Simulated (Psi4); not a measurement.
C₅H₅, charge +1, singlet, at a GFN2-xTB geometry (a state made from the parent by changing its charge); PBE/STO-3G (Psi4).

Input for Psi4:
```
memory 2 GB

molecule mol {
1 1
  C     0.500745    0.818192   -0.329882
  C    -0.705862    1.170094   -0.088733
  C    -1.009651   -0.279132    0.338490
  C     0.262979   -1.107492    0.193110
  C     1.271335   -0.335880   -0.262403
  H    -1.359705    2.012629   -0.113411
  H    -1.348749   -0.270467    1.378817
  H    -1.802422   -0.671869   -0.305416
  H     0.292823   -2.155447    0.434830
  H     2.300774   -0.509533   -0.498311
}

set basis sto-3g
set reference rks

energy('pbe')
print_variables()
```

What does Psi4 print? Leave out banner, timings and long lists.


```
   => Loading Basis Set <=

    Name: STO-3G
    Role: ORBITAL
    Keyword: BASIS

         ---------------------------------------------------------
                                   SCF
               by Justin Turney, Rob Parrish, Andy Simmonett
                          and Daniel G. A. Smith
                              RKS Reference
         ---------------------------------------------------------

  ==> Geometry <==

    Molecular point group: c1
    Full point group: C1

    Geometry (in Angstrom), charge = 1, multiplicity = 1:

       Center              X                  Y                   Z               Mass
    ------------   -----------------  -----------------  -----------------  -----------------
         C            0.471496909327     0.793864819723    -0.316205743040    12.000000000000
         C           -0.735110090673     1.145766819723    -0.075056743040    12.000000000000
         C           -1.038899090673    -0.303459180277     0.352166256960    12.000000000000
         C            0.233730909327    -1.131819180277     0.206786256960    12.000000000000
         C            1.242086909327    -0.360207180277    -0.248726743040    12.000000000000
         H           -1.388953090673     1.988301819723    -0.099734743040     1.007825032230
         H           -1.377997090673    -0.294794180277     1.392493256960     1.007825032230
         H           -1.831670090673    -0.696196180277    -0.291739743040     1.007825032230
         H            0.263574909327    -2.179774180277     0.448506256960     1.007825032230
         H            2.271525909327    -0.533860180277    -0.484634743040     1.007825032230

  Running in c1 symmetry.

  Rotational constants: A =      0.37118  B =      0.24986  C =      0.15373 [cm^-1]
  Rotational constants: A =  11127.66681  B =   7490.70477  C =   4608.79807 [MHz]
  Nuclear repulsion =  150.763288444762964

  Charge       = 1
  Multiplicity = 1
  Electrons    = 34
  Nalpha       = 17
  Nbeta        = 17

  ==> Algorithm <==

  SCF Algorithm Type is DF.
  DIIS enabled.
  MOM disabled.
  Fractional occupation disabled.
  Guess Type is SAD.
  Energy threshold   = 1.00e-06
  Density threshold  = 1.00e-06
  Integral threshold = 1.00e-12

  ==> Primary Basis <==

  Basis Set: STO-3G
    Blend: STO-3G
    Number of shells: 20
    Number of basis functions: 30
    Number of Cartesian functions: 30
    Spherical Harmonics?: true
    Max angular momentum: 1

  ==> DFT Potential <==

   => LibXC <=

    Version 7.1.2
    S. Lehtola, C. Steigemann, M. J. T. Oliveira, and M. A. L. Marques,  SoftwareX 7, 1–5 (2018) (10.1016/j.softx.2017.11.002)

   => Composite Functional: PBE <=

    PBE GGA Exchange-Correlation Functional

    J.P. Perdew et. al., Phys. Rev. Lett., 77(18), 3865-3868, 1996

    Deriv               =              1
    GGA                 =           TRUE
    Meta                =          FALSE

    Exchange Hybrid     =          FALSE
    MP2 Hybrid          =          FALSE

   => Exchange Functionals <=

    1.0000     XC_GGA_X_PBE

   => Correlation Functionals <=

    1.0000     XC_GGA_C_PBE

   => LibXC Density Thresholds  <==

    XC_GGA_C_PBE:  1.00E-12
    XC_GGA_X_PBE:  1.00E-15

   => Molecular Quadrature <=

    Radial Scheme          =       TREUTLER
    Pruning Scheme         =           NONE
    Nuclear Scheme         =       TREUTLER

    Blocking Scheme        =         OCTREE
    BS radius alpha        =              1
    Pruning alpha          =              1
    Radial Points          =             75
    Spherical Points       =            302
    Total Points           =         210732
    Total Blocks           =           1609
    Max Points             =            256
    Max Functions          =             30
    Weights Tolerance      =       1.00E-15

   => Loading Basis Set <=

    Name: (STO-3G AUX)
    Role: JKFIT
    Keyword: DF_BASIS_SCF

  ==> Integral Setup <==

  SCF_SUBTYPE=INCORE selected. In-core MEM_DF algorithm will be used.
  Using in-core AOs.

  ==> MemDFJK: Density-Fitted J/K Matrices <==

    J tasked:                   Yes
    K tasked:                    No
    wK tasked:                   No
    Algorithm:                 Core
    Schwarz Cutoff:           1E-12
    Mask sparsity (%):       0.6667
    Fitting Condition:        1E-10

   => Auxiliary Basis Set <=

  Basis Set: (STO-3G AUX)
    Blend: DEF2-UNIVERSAL-JKFIT
    Number of shells: 155
    Number of basis functions: 465
    Number of Cartesian functions: 545
    Spherical Harmonics?: true
    Max angular momentum: 4

  Minimum eigenvalue in the overlap matrix is 1.6637011529E-01.
  Reciprocal condition number of the overlap matrix is 6.1830448821E-02.
    Using symmetric orthogonalization.

  ==> Pre-Iterations <==

  SCF Guess: Superposition of Atomic Densities via on-the-fly atomic UHF (no occupation information).

   -------------------------
    Irrep   Nso     Nmo
   -------------------------
     A         30      30
   -------------------------
    Total      30      30
   -------------------------

  ==> Iterations <==

                           Total Energy        Delta E     RMS |[F,P]|

   @DF-RKS iter SAD:  -188.99289851345628   -1.88993e+02   0.00000e+00
   @DF-RKS iter   1:  -190.47650448498825   -1.48361e+00   8.53334e-03 DIIS/ADIIS
   @DF-RKS iter   2:  -190.41159728992216    6.49072e-02   1.36903e-02 DIIS/ADIIS
   @DF-RKS iter   3:  -190.50737278013878   -9.57755e-02   5.18300e-03 DIIS/ADIIS
   @DF-RKS iter   4:  -190.52230575531451   -1.49330e-02   1.03322e-03 DIIS/ADIIS
   @DF-RKS iter   5:  -190.52289081537739   -5.85060e-04   2.90972e-04 DIIS/ADIIS
   @DF-RKS iter   6:  -190.52291578006449   -2.49647e-05   2.26280e-04 DIIS/ADIIS
   @DF-RKS iter   7:  -190.52294755151993   -3.17715e-05   2.77608e-05 DIIS
   @DF-RKS iter   8:  -190.52294797869195   -4.27172e-07   5.05382e-06 DIIS
   @DF-RKS iter   9:  -190.52294799736566   -1.86737e-08   2.57456e-07 DIIS
  Energy and wave function converged.

  ==> Post-Iterations <==

   Electrons on quadrature grid:
      Ntotal   =   33.9999963630 ; deviation = -3.637e-06

    Orbital Energies [Eh]
    ---------------------

    Doubly Occupied:

[...]
    Virtual:

[...]
      30A      0.492148

    Final Occupation by Irrep:
              A
    DOCC [    17 ]
    NA   [    17 ]
    NB   [    17 ]

  @DF-RKS Final Energy:  -190.52294799736566

   => Energetics <=

    Nuclear Repulsion Energy =            150.7632884447629635
    One-Electron Energy =                -545.1691283570067981
    Two-Electron Energy =                 232.1185740033690763
    DFT Exchange-Correlation Energy =     -28.2356820884909148
    Empirical Dispersion Energy =           0.0000000000000000
    VV10 Nonlocal Energy =                  0.0000000000000000
    Total Energy =                       -190.5229479973656623

Computation Completed

Properties will be evaluated at   0.000000,   0.000000,   0.000000 [a0]

Properties computed using the SCF density matrix

 Multipole Moments:

 ------------------------------------------------------------------------------------
     Multipole            Electronic (a.u.)      Nuclear  (a.u.)        Total (a.u.)
 ------------------------------------------------------------------------------------

 L = 1.  Multiply by 2.5417464519 to convert [e a0] to [Debye]
 Dipole X            :          1.6334590           -1.9344865           -0.3010275
 Dipole Y            :          1.7118111           -1.6090003            0.1028108
 Dipole Z            :         -0.8479715            0.9045552            0.0565837
 Magnitude           :                                                    0.3230934

 ------------------------------------------------------------------------------------

  Variable Map:
  ----------------------------------------------------------------------------
[...]
  Array Variable Map:
  ----------------------------------------------------------------------------
[...]
[...]
```
